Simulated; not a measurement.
A set of 12 reactions (group exchange), with CCSD(T)/CBS values in kJ/mol:

```json
{"reaction": "`ClC[BH][GeH3]` + `CC` → `CC[BH][GeH3]` + `CCl`", "ΔE": "13.4"}
{"reaction": "`[GaH2][Te][GeH3]` + CH₃OH → `OC[Te][GeH3]` + `[GaH3]`", "ΔE": "165.1"}
{"reaction": "`C=C(Cl)[SiH2]C` + SiH₄ → `C=C(Cl)[SiH2][SiH3]` + CH₄", "ΔE": "-4.0"}
{"reaction": "`O[SiH](O)[SiH2]F` + `C=C(C)F` → `C=C(F)[SiH](O)O` + `C[SiH2]F`", "ΔE": "-48.2"}
{"reaction": "`ClC[BH][GeH3]` + `[SiH3][SiH3]` → `[SiH3][SiH2][BH][GeH3]` + `CCl`", "ΔE": "17.7"}
{"reaction": "`NC[SiH2][SiH3]` + `O[SiH2]F` → `O[SiH](F)[SiH2][SiH3]` + CH₃NH₂", "ΔE": "-10.0"}
{"reaction": "`OC(F)(F)BF` + `NCNCO` → `OCNBF` + `NCC(O)(F)F`", "ΔE": "-189.2"}
{"reaction": "`[F][Sn]([F])([SiH3])[SiH3]` + CH₄ → `[CH3][Sn]([F])([F])[SiH3]` + SiH₄", "ΔE": "35.4"}
{"reaction": "`[NH2][Zr]([OH])([OH])[Cl]` + `NCNCO` → `[OH][Zr]([OH])([OH])[Cl]` + `NCNCN`", "ΔE": "-60.8"}
{"reaction": "`C=CCC1CO1` + `C=CC` → `C=CC(=C)C` + `CC1CO1`", "ΔE": "-30.3"}
{"reaction": "`F[SiH2]C[SiH2]F` + `O[SiH](O)F` → `O[Si](O)(F)[SiH2]F` + `C[SiH2]F`", "ΔE": "33.2"}
{"reaction": "`CCC[AsH2]` + `[SiH3]S` → `CCC[SiH2]S` + `[AsH3]`", "ΔE": "-29.0"}
```

Program: an electronic-structure code. Geometries: PBE0-D4/def2-TZVP. ΔE: electronic, gas phase. CCSD(T)/CBS is the MP2 limit (def2-TZVPP, def2-QZVPP) plus CCSD(T) − MP2 in def2-TZVPP, frozen cores. This one scheme is used for every species. DFT in def2-TZVPP. B3LYP here is the variant with VWN-RPA as its local correlation; programs differ in this. def2 core potentials past Kr. For As, Ga, Ge, Sn, Te, Zr outer-core shells are correlated without core-valence functions, which leaves a few kJ/mol of doubt a bond. Scalar relativity is left out up to krypton. One conformer a species, not always the lowest. Close contacts that the SMILES don't draw, and that count in the energies: B···Cl 2.16 Å in `ClC[BH][GeH3]`.

**Question.** Give the mean, mean absolute and largest difference (level minus CCSD(T)/CBS, kJ/mol) for: r2SCAN-D4, PBE0-D4, B3LYP-D4, ωB97X-V, PBE, B3LYP, HF/def2-TZVPP, SCS-MP2/def2-TZVPP, CCSD(T)/def2-TZVPP, MP2/def2-QZVPP, SCS-MP2/def2-QZVPP, HF/CBS(def2), MP2/CBS(def2), CCSD/CBS(def2). (Best estimate.)

**Answer.** The program gave:
```json
{"level": "r2SCAN-D4", "mean": "-1.4", "mean absolute": "4.6", "largest": "8.9"}
{"level": "PBE0-D4", "mean": "-1.1", "mean absolute": "6.0", "largest": "12.3"}
{"level": "B3LYP-D4", "mean": "-1.1", "mean absolute": "4.9", "largest": "-10.4"}
{"level": "ωB97X-V", "mean": "-0.4", "mean absolute": "3.0", "largest": "-6.3"}
{"level": "PBE", "mean": "-1.0", "mean absolute": "8.9", "largest": "-17.8"}
{"level": "B3LYP", "mean": "-0.7", "mean absolute": "3.7", "largest": "-9.8"}
{"level": "HF/def2-TZVPP", "mean": "-0.1", "mean absolute": "6.9", "largest": "-19.8"}
{"level": "SCS-MP2/def2-TZVPP", "mean": "1.7", "mean absolute": "3.9", "largest": "7.5"}
{"level": "CCSD(T)/def2-TZVPP", "mean": "0.4", "mean absolute": "1.4", "largest": "-3.4"}
{"level": "MP2/def2-QZVPP", "mean": "1.7", "mean absolute": "4.8", "largest": "8.9"}
{"level": "SCS-MP2/def2-QZVPP", "mean": "1.3", "mean absolute": "3.4", "largest": "7.0"}
{"level": "HF/CBS(def2)", "mean": "-0.4", "mean absolute": "7.1", "largest": "-20.8"}
{"level": "MP2/CBS(def2)", "mean": "1.6", "mean absolute": "4.5", "largest": "8.3"}
{"level": "CCSD/CBS(def2)", "mean": "-0.2", "mean absolute": "1.6", "largest": "-5.1"}
```

The largest T1 diagnostic in the set is 0.016, for `[OH][Zr]([OH])([OH])[Cl]` (customary mark 0.02).

CCSD(T)/CBS is a level of theory with its own doubt, and the functionals carry their triple-zeta basis error, so these figures describe this set and don't rank the functionals.

Wall-clock times of runs on species here (4 to 15 atoms): PBE0-D4/def2-TZVPP single point (42 runs), 0.25 to 6 s each on 2 to 4 threads, plus one NVIDIA H100 GPU for one of the runs; r2SCAN-D4/def2-TZVPP single point (42 runs), 0.6 to 9 s each on 2 to 4 threads, plus one NVIDIA H100 GPU for one of the runs; wB97X-V/def2-TZVPP single point (42 runs), 0.75 to 15 s each on 2 to 4 threads, plus one NVIDIA H100 GPU for one of the runs; PBE0-D4/def2-TZVP relaxation (42 runs), 0.85 to 90 s each on 2 to 4 threads, plus one NVIDIA H100 GPU for 2 of the runs; CCSD(T)/def2-QZVPP single point (8 runs), 4.8 s to 4.8 min each on 2 threads, plus one NVIDIA H100 GPU for one of the runs; PBE0-D4/def2-TZVP vibrational analysis (33 runs), 1.7 s to 4.1 min each on 2 to 4 threads. They ran on various AMD EPYC, Arm Neoverse and Intel Xeon processors (where recorded). Some hosts and some GPUs were shared with other jobs. The program was a development build.
